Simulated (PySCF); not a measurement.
Someone meant to run PySCF with M06/def2-SVP on F2O2W (SMILES [O]=[W](=[O])([F])[F]), singlet, geometry from GFN2-xTB (such geometries of metal compounds can be far from the true shape) (core potentials on W).

The PySCF input:
```python
from pyscf import gto, scf, dft

mol = gto.M(
    atom='''
W     0.054870   -0.011695    0.018386
O     1.322296   -0.356872   -1.036446
O     0.493459   -0.030142    1.644881
F    -0.715267    1.598886   -0.415930
F    -1.349892   -1.158712   -0.276078
''',
    basis='def2-svp',
    ecp={'W': 'def2-svp'},
    charge=0,
    spin=0,
    verbose=4,
    unit='Bohr',
)

mf = dft.RKS(mol)
mf.xc = 'm06'
mf.kernel()
mf.analyze()
```

The log (banner, timings and long lists left out):

```
PySCF version 2.14.0

[INPUT] verbose = 4
[INPUT] num. atoms = 5
[INPUT] num. electrons = 48
[INPUT] charge = 0
[INPUT] spin (= nelec alpha-beta = 2S) = 0
[INPUT] symmetry False subgroup None
[INPUT] Mole.unit = Bohr
[INPUT] Symbol           X                Y                Z      unit          X                Y                Z       unit  Magmom
[...]
nuclear repulsion = 420.957131008303
number of shells = 36
number of NR pGTOs = 153
number of NR cGTOs = 88
basis = def2-svp
ecp = {'W': 'def2-svp'}

******** <class 'pyscf.dft.rks.RKS'> ********
method = RKS
initial guess = minao
damping factor = 0
level_shift factor = 0
DIIS = <class 'pyscf.scf.diis.CDIIS'>
diis_start_cycle = 1
diis_space = 8
diis_damp = 0
SCF conv_tol = 1e-09
SCF conv_tol_grad = None
SCF max_cycles = 50
direct_scf = True
direct_scf_tol = 1e-13
XC library pyscf.dft.libxc version 7.1.2
    S. Lehtola, C. Steigemann, M. J. T. Oliveira, and M. A. L. Marques,  SoftwareX 7, 1–5 (2018)
XC functionals = m06
    Y. Zhao and D. G. Truhlar,  Theor. Chem. Acc. 120, 215 (2008)
    Y. Zhao and D. G. Truhlar,  Theor. Chem. Acc. 120, 215 (2008)
radial grids:
    Treutler-Ahlrichs [JCP 102, 346 (1995); DOI:10.1063/1.469408] (M4) radial grids

becke partition: Becke, JCP 88, 2547 (1988); DOI:10.1063/1.454033
pruning grids: <function nwchem_prune>
grids dens level: 3
symmetrized grids: False
atomic radii adjust function: <function treutler_atomic_radii_adjust>
small_rho_cutoff = 0
Set gradient conv threshold to 3.16228e-05
Initial guess from minao.
tot grids = 81000
init E= -392.91172607953
[...]
cycle= 1 E= -401.537940461291  delta_E= -8.63  |g|= 1.66  |ddm|= 17.5
[...]
cycle= 2 E= -398.172626125992  delta_E= 3.37  |g|=  3.4  |ddm|= 14.5
[...]
cycle= 3 E= -401.901568026586  delta_E= -3.73  |g|= 0.863  |ddm|= 15.3
[...]
cycle= 4 E= -402.085150662896  delta_E= -0.184  |g|= 0.311  |ddm|= 5.87
[...]
cycle= 5 E= -402.096421599535  delta_E= -0.0113  |g|= 0.228  |ddm|= 2.72
[...]
cycle= 6 E= -402.104890484773  delta_E= -0.00847  |g|= 0.08  |ddm|= 0.901
[...]
cycle= 7 E= -402.10677212889  delta_E= -0.00188  |g|= 0.0255  |ddm|= 0.264
[...]
cycle= 8 E= -402.107036231471  delta_E= -0.000264  |g|= 0.00639  |ddm|= 0.161
[...]
cycle= 9 E= -402.107046199589  delta_E= -9.97e-06  |g|= 0.00285  |ddm|= 0.0417
[...]
cycle= 10 E= -402.107048017663  delta_E= -1.82e-06  |g|= 0.00146  |ddm|= 0.0235
[...]
cycle= 11 E= -402.107048730042  delta_E= -7.12e-07  |g|= 0.000218  |ddm|= 0.0141
[...]
cycle= 12 E= -402.107048746361  delta_E= -1.63e-08  |g|= 9.06e-05  |ddm|= 0.00225
[...]
cycle= 13 E= -402.107048747925  delta_E= -1.56e-09  |g|= 3.7e-05  |ddm|= 0.000382
[...]
cycle= 14 E= -402.107048748215  delta_E= -2.9e-10  |g|= 1.12e-05  |ddm|= 0.000149
[...]
Extra cycle  E= -402.107048748185  delta_E= 2.99e-11  |g|= 1.86e-05  |ddm|= 0.000126
converged SCF energy = -402.107048748185
**** SCF Summaries ****
Total Energy =                        -402.107048748185093
Nuclear Repulsion Energy =             420.957131008302554
One-electron Energy =                -1378.284592440420965
Two-electron Energy =                  555.220412683933318
Two-electron Coulomb Energy =          604.472523530277158
DFT Exchange-Correlation Energy =      -49.252110846343840
HOMO-LUMO gap [eV] =                     2.164382578272005
**** MO energy ****
[...]
Dipole moment(X, Y, Z, Debye):  0.63822, -0.13613,  0.21660
```

Q: Why isn't this the intended calculation, and what should change?

A: unit='Bohr' was typed over coordinates in ångström. The run ends without an error, but with the wrong result: -402.10705 Eh against -416.99901 Eh for the correct input (14.89 Eh). Signs: nuclear repulsion 420.96 Eh in place of 222.76 Eh. Mend: drop the unit.
```diff
     spin=0,
-    unit='Bohr',
 )
```
